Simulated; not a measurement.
Gas-phase electronic energies from the program, PBE0-D4/def2-TZVP geometries. CCSD(T)/CBS adds triple-zeta CCSD(T) − MP2 to the extrapolated MP2 energy (def2 sets, frozen cores). This one scheme is used for every species. Functionals use def2-TZVPP. Elements past krypton have def2 core potentials. For Sb outer-core shells are correlated without core-valence functions, which leaves a few kJ/mol of doubt a bond.

`C#C[O][SbH2]` + `C[C@@H]1O[C@H]1C` → `C[C@H]1O[C@@H]1[SbH2]` + `C#COC`  (formal exchange of groups at the Sb–O bond)

| species | PBE-D4 energy (Eh) |
| --- | --- |
| `C#C[O][SbH2]` | -393.28246 |
| `C[C@@H]1O[C@H]1C` | -232.23236 |
| `C[C@H]1O[C@@H]1[SbH2]` | -433.78532 |
| `C#COC` | -191.68991 |

Task: Work out ΔE.

Result: ΔE = (-433.78532) + (-191.68991) − (-393.28246) − (-232.23236) = 0.03959 Eh = +1.08 eV. CCSD(T)/CBS gives +1.09 eV.

Largest T1 diagnostic among the species: 0.015.

In def2-TZVPP, CCSD(T) changes the Hartree–Fock value by −0.11 eV (the triples alone add −0.02 eV) and MP2 changes it by −0.08 eV.

Wall-clock times of runs on species here (7 to 13 atoms): PBE-D4/def2-TZVPP single point (4 runs), 2 to 5.5 s each; CCSD(T)/def2-TZVPP single point (4 runs), 63 s to 6.9 min each. They ran on 2 to 4 threads of AMD EPYC 9B14 or Arm Neoverse V2 (where recorded). Some hosts were shared with other jobs. The program was a development build.
